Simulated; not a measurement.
Isolated molecules relaxed with PBE0-D4/def2-TZVP; ΔE leaves out vibrations. CCSD(T)/CBS is the MP2 limit (def2-TZVPP, def2-QZVPP) plus CCSD(T) − MP2 in def2-TZVPP, frozen cores. DFT in def2-TZVPP.

Consider the redistribution: `C#CBF` + `C[C@@H]1N[Si@@H]1F` → `C#CB(F)F` + `CC1N[SiH2]1`.

CCSD(T)/CBS gives -9.6 kJ/mol.

Q: Another level gave -9.0 kJ/mol. Which?
A. BHLYP/def2-TZVPP
B. CCSD/def2-TZVPP
C. PBE-D4/def2-TZVPP
D. LDA (SPW92)/def2-TZVPP

A: A. BHLYP -9.0, PBE-D4 -17.8, CCSD/def2-TZVPP -13.4, LDA (SPW92) -24.2 kJ/mol.

Largest T1 diagnostic among the species: 0.015.

Leaving LDA and LC-ωPBE aside and taking each functional with its dispersion term where it has one, the values, not all of them listed here, spread over 9.1 kJ/mol, from revPBE-D4 to BHLYP-D4. LDA lies −6.5 kJ/mol from PBE without D4. In def2-TZVPP, CCSD(T) changes the Hartree–Fock value by −7.3 kJ/mol (the triples alone add −1.5 kJ/mol) and MP2 changes it by −4.4 kJ/mol.

CCSD(T)/CBS has its own doubt, a few kJ/mol and more with outer-core shells, so smaller differences from it don't rank the levels.

Wall-clock times of runs on species here (6 to 11 atoms): revPBE-D4/def2-TZVPP single point (4 runs), 0.8 to 3.1 s each; PBE0-D4/def2-TZVP vibrational analysis (4 runs), 31 s to 3.3 min each. They ran on 2 to 4 threads of Arm Neoverse V1 (where recorded). Some hosts were shared, and the program was a development build.
